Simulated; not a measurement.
Consider the formal exchange of groups at the Si–P bond: `O[SiH2]PS` + `C=C[SiH2]O` → `C=C[SiH](O)[SiH2]O` + `PS`.

Gas-phase electronic energies from the program, PBE0-D4/def2-TZVP geometries. CCSD(T)/CBS adds triple-zeta CCSD(T) − MP2 to the extrapolated MP2 energy (def2 sets, frozen cores). This one scheme is used for every species. Functionals use def2-TZVPP. Each species was taken in one conformer, which may not be the lowest.

`O[SiH2]PS`:

```xyz
9

O     0.879    1.573    0.466
Si    0.980    0.293   -0.562
P    -0.951   -0.852   -0.792
S    -1.477   -0.729    1.270
H     0.618    1.369    1.368
H     1.968   -0.712   -0.084
H     1.384    0.848   -1.876
H    -1.728    0.256   -1.222
H    -1.674   -2.046    1.432
```

`C=C[SiH2]O`:

```xyz
10

C     0.760    1.025   -1.031
C    -0.401    0.789   -0.425
Si   -0.716   -0.732    0.593
O     0.658   -1.626    0.778
H     1.586    0.322   -0.967
H     0.937    1.920   -1.621
H    -1.197    1.526   -0.530
H    -1.267   -0.317    1.915
H    -1.691   -1.628   -0.076
H     1.331   -1.280    1.364
```

`C=C[SiH](O)[SiH2]O`:

Z-matrix (Å, degrees):
```
Si
C 1 1.854
Si 1 2.352 2 111.3
O 1 1.659 2 107.4 3 119.8
H 1 1.496 2 110.3 3 -122.0
C 2 1.331 1 123.5 3 17.2
H 2 1.090 1 118.1 3 -164.3
O 3 1.660 1 108.1 2 -57.4
H 3 1.494 1 110.9 2 64.1
H 3 1.496 1 110.3 2 -178.6
H 4 0.958 1 117.0 2 154.0
H 6 1.087 2 122.0 1 178.0
H 6 1.087 2 122.0 1 -1.2
H 8 0.958 3 117.4 1 -177.2
```

`PS`:

```xyz
5

P     0.488   -0.302    0.560
S    -0.762    0.227   -1.064
H    -0.372    0.131    1.603
H     1.256    0.891    0.596
H    -0.611   -0.947   -1.695
```

```json
{"level": "r2SCAN-D4", "ΔE (kcal/mol)": "10.0"}
{"level": "PBE0-D4", "ΔE (kcal/mol)": "9.0"}
{"level": "B2PLYP", "ΔE (kcal/mol)": "9.6"}
{"level": "PBE", "ΔE (kcal/mol)": "8.6"}
```

Question: What does CCSD(T)/CBS give? (Best estimate.)

Answer: The calculation gave: +9.8 kcal/mol. The listed levels differ from it by 0.2, -0.8, -0.2, -1.2 kcal/mol.

Largest T1 diagnostic among the species: 0.013.

CCSD(T)/CBS has its own doubt, a few kJ/mol and more with outer-core shells, so smaller differences from it don't rank the levels.

Wall times of runs on species here (5 to 14 atoms): PBE0-D4/def2-TZVPP single point (4 runs), 1.1 to 5.5 s each on 2 threads, plus one NVIDIA H100 GPU for one of the runs; r2SCAN-D4/def2-TZVPP single point (4 runs), 2.2 to 10 s each on 2 threads, plus one NVIDIA H100 GPU for one of the runs; PBE0-D4/def2-TZVP relaxation (4 runs), 6 to 61 s each on 2 threads, plus one NVIDIA H100 GPU for one of the runs; PBE0-D4/def2-TZVP vibrational analysis (3 runs), 20 s to 4 min each on 2 threads. They ran on various AMD EPYC, Arm Neoverse and Intel Xeon processors (where recorded). Some hosts and some GPUs were shared with other jobs. The program was a development build.
